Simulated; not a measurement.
Strength of the Si–Ge bond: C2H10GeSi → GeH2(CH3) + SiH2(CH3)

Species: C2H10GeSi `C[SiH2][GeH2][CH3]`, singlet; GeH2(CH3), doublet; SiH2(CH3), doublet. 

Shapes, held fixed at every level: PBE0-D4/def2-TZVP. Flexible molecules stand in one conformer, not always the lowest. Programs: an electronic-structure code. Electronic energies: no zero-point or thermal term.

```tsv
level	kind	ΔE (kJ/mol)	less CCSD(T)/def2-TZVPP
PBE-D4/def2-TZVPP	GGA	+309.7	-8.6
r2SCAN-D4/def2-TZVPP	meta-GGA	+300.6	-17.7
B3LYP-D4/def2-TZVPP	global hybrid	+306.5	-11.8
PBE0-D4/def2-TZVPP	global hybrid	+312.1	-6.2
wB97X-V/def2-TZVPP	range-separated hybrid	+328.3	+10.0
MP2/def2-TZVPP	perturbation theory	+322.0	+3.7
CCSD/def2-TZVPP	coupled cluster or CI	+311.1	-7.2
CCSD(T)/def2-TZVPP	coupled cluster or CI	+318.3	0.0
```

The highest level, CCSD(T)/def2-TZVPP, gives ΔE = +318.3 kJ/mol; the levels span +300.6 to +328.3. The column of differences is taken from that level and isn't an error. No measured value is set beside it here. Open shells run unrestricted unless RO is named. Relativity is left out for Ge unless named. Correlated rows may include outer-core shells of Ge, which these sets cover unevenly.

Timing: 20 timed runs behind this (inputs of 7 to 14 atoms) took 1.9 to 69 s of wall time each (median 4.4 s), on 2 threads of AMD EPYC 7R13 (where recorded), plus one NVIDIA H100 GPU for 6 of the runs. Some hosts and some GPUs were shared with other jobs. The program was a development build.
